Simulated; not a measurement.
**Molecular dynamics of BClFH2N**

input.yaml

```yaml
crystal:
  periodic: [false, false, false]
  atoms:
    - { symbol: B, position_ang: [0.049448, -0.066223, -0.056685] }
    - { symbol: F, position_ang: [-0.006289, -0.582129, 1.176767] }
    - { symbol: "N", position_ang: [1.250395, -0.031275, -0.733606] }
    - { symbol: H, position_ang: [2.049485, -0.273626, -0.251393] }
    - { symbol: H, position_ang: [1.327797, 0.625765, -1.815195] }
    - { symbol: Cl, position_ang: [-1.439573, 0.628062, -0.799532] }
basis:
  gaussian: { orbitals: def2-SVP }
hamiltonian:
  xc: pbe
  dispersion: d4
md:
  timestep: 0.5
  n_steps: 100
  ensemble: nvt_nose_hoover
  temperature: 500.0
  initial_velocities: maxwell_boltzmann
  seed: 308674
  nose_hoover: { tau: 100.0, chain_length: 1 }
  masses: [{ species: H, mass: 2.014 }]
```

Run as:

```bash
$ dft run input.yaml --threads 1 --pin off --max-ram 2048MiB --backend cpu --events-out ev --progress --plain --runs-dir out
```

It goes on from the last frame of an earlier run, with new velocities.

Output, in part (step lines, the closing report, with atoms numbered from 0):

```
md step     0: t =     0.00 fs  T =   500.0 K  F+E_penalty+E_count = -17423.39921266 eV  E_kin = 0.258520 eV  conserved = -17423.14069266 eV  (26 SCF iters)
md step     1: t =     0.50 fs  T =   482.0 K  F+E_penalty+E_count = -17423.39014189 eV  E_kin = 0.249190 eV  conserved = -17423.14095148 eV  (30 SCF iters)
md step     2: t =     1.00 fs  T =   557.9 K  F+E_penalty+E_count = -17423.42993738 eV  E_kin = 0.288448 eV  conserved = -17423.14148916 eV  (30 SCF iters)
md step     3: t =     1.50 fs  T =   711.8 K  F+E_penalty+E_count = -17423.51013485 eV  E_kin = 0.368011 eV  conserved = -17423.14212193 eV  (30 SCF iters)
[... lines left out ...]
Total energy: -17424.07598667 eV, -640.3229820472 hartree
Atom 0 at     0.032410    -0.050099    -0.100667 Å, force     1.032489     0.723217    -1.053075 eV/Å
Atom 1 at    -0.049001    -0.537883     1.099305 Å, force    -0.074209    -1.008118     1.990907 eV/Å
Atom 2 at     1.303282     0.029295    -0.707581 Å, force    -3.847801     1.666058    -1.008865 eV/Å
Atom 3 at     2.042908    -0.427259    -0.355998 Å, force     3.680073    -2.318043     2.170281 eV/Å
Atom 4 at     1.473260     0.265313    -1.653596 Å, force    -0.120731     0.585813    -1.399053 eV/Å
Atom 5 at    -1.440275     0.604707    -0.758128 Å, force    -0.669822     0.351072    -0.700195 eV/Å
Dipole moment:     0.481921    -0.082614    -0.274293 e Å
```

The steps, from the saved trajectory:

| time (fs) | T (K) | potential energy less start (eV) | conserved less start (meV/atom) |
| --- | --- | --- | --- |
| 0.0 | 500 | 0.000 | 0.00 |
| 1.5 | 712 | -0.111 | -0.24 |
| 3.0 | 1445 | -0.492 | -0.58 |
| 4.5 | 2066 | -0.820 | -1.47 |
| 6.0 | 1427 | -0.493 | -1.68 |
| 7.5 | 435 | 0.035 | 1.08 |
| 9.0 | 1724 | -0.653 | -2.22 |
| 10.5 | 1813 | -0.698 | -1.33 |
| 12.0 | 857 | -0.200 | -0.18 |
| 13.5 | 413 | 0.027 | -0.28 |
| 15.0 | 504 | -0.022 | -0.38 |
| 16.5 | 933 | -0.246 | -0.39 |
| 18.0 | 1557 | -0.577 | -1.08 |
| 19.5 | 1437 | -0.525 | -1.82 |
| 21.0 | 535 | -0.047 | 0.72 |
| 22.5 | 1486 | -0.557 | -1.80 |
| 24.0 | 1826 | -0.739 | -1.45 |
| 25.5 | 1137 | -0.385 | -0.38 |
| 27.0 | 762 | -0.196 | -0.52 |
| 28.5 | 667 | -0.151 | -0.44 |
| 30.0 | 885 | -0.268 | -0.43 |
| 31.5 | 1337 | -0.512 | -1.05 |
| 33.0 | 1225 | -0.465 | -1.48 |
| 34.5 | 647 | -0.162 | 0.25 |
| 36.0 | 1354 | -0.546 | -1.82 |
| 37.5 | 1369 | -0.559 | -1.07 |
| 39.0 | 1032 | -0.391 | -0.58 |
| 40.5 | 1015 | -0.392 | -0.97 |
| 42.0 | 842 | -0.308 | -0.56 |
| 43.5 | 900 | -0.344 | -0.53 |
| 45.0 | 1195 | -0.510 | -1.15 |
| 46.5 | 1039 | -0.438 | -1.04 |
| 48.0 | 950 | -0.396 | -0.31 |
| 49.5 | 1499 | -0.702 | -2.08 |

All steps were run. The conserved energy stayed within 2.3 meV per atom of its start (net change -1.9 meV per atom), so the integration is sound. The mean temperature of the second half is 110 % above the set value. A run of 0.05 ps of so small a system gives no equilibrium averages.

The same pairs are bonded in the first frame and the last. Pairs count as bonded within 1.25 times the sum of covalent radii (0.12 Å more for H–H).

Last frame:

```xyz
6
Properties=species:S:1:pos:R:3
B 0.032 -0.050 -0.101
F -0.049 -0.538 1.099
N 1.303 0.029 -0.708
H 2.043 -0.427 -0.356
H 1.473 0.265 -1.654
Cl -1.440 0.605 -0.758
```

Time of the run: 2.7 min on 1 thread of Arm Neoverse V2, with other jobs on the host, peak memory 0.11 GiB.
